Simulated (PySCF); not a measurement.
Structure problem from calculated spectra and properties.

Elements present: C, H, N and S. Monoisotopic mass: 127.0204 u.

| Quantity | Value |
| --- | --- |
| Rotational structure | rotational constants A, B, C: 5.816, 1.151, 1.039 GHz [GFN2-xTB] |
| Dipole | 1.64 D [PBE0/pcSseg-1] |
| 1H NMR | chemical shifts (computed TMS as zero) by class: 2.87 (1 H), 1.68 (2 H), 1.40 (2 H) ppm [GIAO PBE0/pcSseg-1] |
| 13C NMR | chemical shifts (computed TMS as zero) by class: 182.5 (1 C), 14.8 (1 C), 14.2 (2 C) ppm [GIAO PBE0/pcSseg-1] |
| NMR, other nuclei | isotropic shieldings of nuclei other than C and H, by class: -252 (1 N), -170 (1 N), -75 (1 N), -170 (1 S) ppm [GIAO PBE0/pcSseg-1] |

The electronic properties come from PySCF, for the isolated species, density fitting. Levels stand in brackets. The structure is a single GFN2-xTB conformer in the gas phase; no vibrational or solvent corrections. Each NMR value is the plain mean over a class of atoms that symmetry, rotation or inversion makes alike.

**Question.** Which formula fits the mass and the elements?

**Answer.** C4H5N3S (calculated 127.0204). No other formula that holds each of these elements comes within 0.0003 u with a fitting electron parity and a possible valence count.

**Question.** What is the compound? Reason from the data.

**Answer.** Numbering: `[CH2:1]1[CH2:2][CH:3]1[c:4]1[n:5][n:6][s:7][n:8]1`. Its formula, C4H5N3S, gives 4 degrees of unsaturation: 2 rings and 2 π bonds in the structure found (Kekulé form). 4 carbons fall into 3 classes; from least to most shielded: substituted aromatic carbon [C4] (182.5 ppm), benzylic-type carbon [C3] (14.8 ppm), three-membered-ring carbon [C1/C2] (14.2 ppm, 2 C). Hydrogen classes from least to most shielded: 1 H on a benzylic-type carbon, C3 (2.87 ppm), 2 H on 2 three-membered-ring carbons, C1/C2 (1.68 ppm), 2 H on 2 three-membered-ring carbons, C1/C2 (1.40 ppm). The other shieldings belong to: -252 ppm, pyridine-type nitrogen [N6]; -170 ppm, pyridine-type nitrogen [N5]; -75 ppm, pyridine-type nitrogen [N8]; -170 ppm, ring sulfur [S7]. The optimised geometry has point group Cs and is an asymmetric top. Structure: `C1CC1c1nnsn1`. Computed isomers that give other values at the same levels: `CSc1cncnn1` (13C chemical shifts (computed TMS as zero) by class: 172.4 (1 C), 158.6 (1 C), 151.8 (1 C), 19.4 (1 C) ppm); `CSc1cnncn1` (13C chemical shifts (computed TMS as zero) by class: 172.8 (1 C), 161.0 (1 C), 154.9 (1 C), 18.6 (1 C) ppm); `CSc1ccnnn1` (13C chemical shifts (computed TMS as zero) by class: 171.7 (1 C), 149.1 (1 C), 121.0 (1 C), 19.6 (1 C) ppm). The assignments are read from this structure; whether some other isomer fits the data as well wasn't checked.

The values belong to the conformer `[CH2:1]1[CH2:2][CH:3]1[c:4]1[n:5][n:6][s:7][n:8]1`: C2–C3–C4–N5 34°.

Cost: 4 timed runs behind this (PBE0/pcSseg-1 NMR shielding; inputs of 13 atoms) took 31 to 53 s of wall time each, on one thread of Intel Xeon Platinum 8488C (where recorded). Some hosts were shared with other jobs.
